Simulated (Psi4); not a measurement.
Someone meant to run Psi4 1.11 with WB97X/3-21G on Cl4Zr, singlet, at a GFN2-xTB geometry (such geometries of metal compounds can be far from the true shape) (all electrons, no relativity).

Input for Psi4:
```
memory 2 GB

molecule mol {
0 1
Zr
Cl 1 2.251427
Cl 1 2.251427 2 109.471221
Cl 1 2.251427 2 109.471221 3 120.000000
Cl 1 2.251427 2 109.471221 4 120.000000
}

set basis 6-311g**
set reference rks
set scf_type pk

energy('wb97x')
print_variables()
```

What the program printed (banner, timings and long lists left out):

```
Traceback (most recent call last):
  File "psi4", line 375, in <module>
  File "<string>", line 27, in <module>
  File "site-packages/psi4/driver/driver.py", line 533, in energy
  File "site-packages/psi4/driver/procrouting/proc.py", line 2760, in run_scf
  File "site-packages/psi4/driver/procrouting/proc.py", line 1934, in scf_helper
  File "site-packages/psi4/driver/p4util/python_helpers.py", line 229, in _core_wavefunction_build
  File "site-packages/psi4/driver/p4util/python_helpers.py", line 169, in _pybuild_basis
  File "site-packages/psi4/driver/qcdb/libmintsbasisset.py", line 722, in pyconstruct
  File "site-packages/psi4/driver/qcdb/libmintsbasisset.py", line 976, in construct

psi4.driver.qcdb.exceptions.BasisSetNotFound: BasisSet::construct: Unable to find a basis set for atom 1 for key BASIS among:
  Shell Entries: ['ZR']
  Basis Sets: [('6-311G**', '6-311G**', None)]
  File Path: tmp5ms69_7j, tmp5ms69_7j, basis
  Input Blocks:

Printing out the relevant lines from the Psithon --> Python processed input file:
    ""","mol")
    core.IO.set_default_namespace("mol")
    core.set_global_option("BASIS", "6-311g**")
    core.set_global_option("REFERENCE", "rks")
    core.set_global_option("SCF_TYPE", "pk")
--> energy('wb97x')
    print_variables()

!----------------------------------------------------------------------------------!
!                                                                                  !
!  BasisSet::construct: Unable to find a basis set for atom 1 for key BASIS among: !
!   Shell Entries: ['ZR']                                                          !
!   Basis Sets: [('6-311G**', '6-311G**', None)]                                   !
!   File Path: tmp5ms69_7j, !
!     tmp5ms69_7j,          !
!     basis                                          !
!   Input Blocks:                                                                  !
!                                                                                  !
!----------------------------------------------------------------------------------!

QcdbException BasisSetNotFound: BasisSet::construct: Unable to find a basis set for atom 1 for key BASIS among:
  Shell Entries: ['ZR']
  Basis Sets: [('6-311G**', '6-311G**', None)]
  File Path: tmp5ms69_7j, tmp5ms69_7j, basis
  Input Blocks:
```

Q: What went wrong, and how is it mended?

A: 6-311G** has no functions for one of the elements. The program stops before any SCF cycle: `psi4.driver.qcdb.exceptions.BasisSetNotFound: BasisSet::construct: Unable to find a basis set for atom 1 for key BASIS among:`. Mend: use a set that covers all elements, such as 3-21G.
```diff
-set basis 6-311g**
+set basis 3-21g
 set reference rks
```
The mended run converges to -5356.54170 Eh.
